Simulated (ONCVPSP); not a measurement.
## Yb: ONCV pseudisation with PBE, fully relativistic reference atom.

- Element: ytterbium
- Generator: ONCVPSP 4.0.1
- Type: optimised norm-conserving Vanderbilt (ONCV)
- Functional: PBE
- Relativity: fully relativistic
- Frozen core: [Kr] 4d10 5s2
- Valence charge: 22
- Reference configuration: 4f14 5p6 6s1 (charge +1)
- Partial waves: 6s: rc 2.90 bohr, ncon 3, nbas 6, qcut 2.5 1/bohr, 2 projectors, debl 0.6 Ha; 5p: rc 1.95 bohr, ncon 3, nbas 6, qcut 7.8 1/bohr, 2 projectors, debl 2.6 Ha; d scattering state at 0.14 Ha: rc 2.60 bohr, ncon 5, nbas 9, qcut 3.2 1/bohr, 2 projectors, debl 3.3 Ha; 4f: rc 0.80 bohr, ncon 4, nbas 9, qcut 18.4 1/bohr, 2 projectors, debl 3.1 Ha
- Local potential: polynomial inside 0.55 bohr (lpopt 2, dvloc0 0 Ha)
- Core correction: polynomial model core, fcfact 0.3

Open shells are filled in proportion to 2j + 1.

All-electron outer shells of the reference configuration (PBE, scalar-relativistic, ld1.x):

| shell | level (eV) | outermost node (bohr) | outermost maximum (bohr) |
| --- | --- | --- | --- |
| 5p | -34.22 | 0.62 | 1.24 |
| 4f | -9.74 | – | 0.49 |
| 6s | -9.28 | 1.46 | 3.05 |

Q: Is a potential produced?

A: No. ONCVPSP 4.0.1 stopped with "ERROR pspot: first pseudo wave function has node, program will stop": the optimised pseudo-wave of the first projector has a node, so the radial equation cannot be inverted for a potential. It happened in the s channel.

Run time: the ONCVPSP run behind this lasted 0.7 s of wall time on one thread (processor not recorded).
